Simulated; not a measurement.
Charge is removed step by step from the 6s1/2 level of Cf, starting from [Rn] 5f10 7s2. Method: Dirac Kohn-Sham, LDA (Slater exchange, Perdew-Wang correlation), spin-unpolarised, spherical densities, finite nucleus; open shells fill j = l - 1/2 first; Fermi nuclear charge, rms radius 5.84 fm (estimated from 0.836 A^(1/3) + 0.57 fm); computed with a radial shooting solver on a logarithmic mesh with Libxc functionals.

removed (e) = 0: E - E(0) (eV) 0.000; eigenvalue (eV) -55.905; E minus straight line (eV) 0.000
removed (e) = 0.1: E - E(0) (eV) 5.644; eigenvalue (eV) -56.973; E minus straight line (eV) -0.512
removed (e) = 0.2: E - E(0) (eV) 11.395; eigenvalue (eV) -58.067; E minus straight line (eV) -0.917
removed (e) = 0.3: E - E(0) (eV) 17.258; eigenvalue (eV) -59.185; E minus straight line (eV) -1.210
removed (e) = 0.4: E - E(0) (eV) 23.233; eigenvalue (eV) -60.324; E minus straight line (eV) -1.391
removed (e) = 0.5: E - E(0) (eV) 29.323; eigenvalue (eV) -61.483; E minus straight line (eV) -1.457
removed (e) = 0.6: E - E(0) (eV) 35.530; eigenvalue (eV) -62.660; E minus straight line (eV) -1.406
removed (e) = 0.7: E - E(0) (eV) 41.856; eigenvalue (eV) -63.855; E minus straight line (eV) -1.237
removed (e) = 0.8: E - E(0) (eV) 48.302; eigenvalue (eV) -65.066; E minus straight line (eV) -0.947
removed (e) = 0.9: E - E(0) (eV) 54.870; eigenvalue (eV) -66.292; E minus straight line (eV) -0.535
removed (e) = 1: E - E(0) (eV) 61.561; eigenvalue (eV) -67.533; E minus straight line (eV) 0.000

Removing the whole electron costs 61.561 eV by Delta-SCF, against 55.905 eV from minus the eigenvalue at the starting occupation. Slater's transition state (half an electron removed) gives 61.483 eV. Integrating minus the eigenvalue over the occupation (Janak's theorem) gives 61.561 eV. The mean slope of the eigenvalue, de/dn, is 11.6 eV per electron.

Timing: 11 timed runs behind this took 0.26 to 0.27 s of wall time each (median 0.27 s), on one thread (processor not recorded).
